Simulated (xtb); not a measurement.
xtb input:

```bash
xtb mol.xyz --gfn 1 --sp --chrg 0 --uhf 5
```
mol.xyz:
```
1

Tc     0.00000000     0.00000000     0.00000000
```

What final total energy does it print?

-2.10142 Eh (GFN1-xTB).
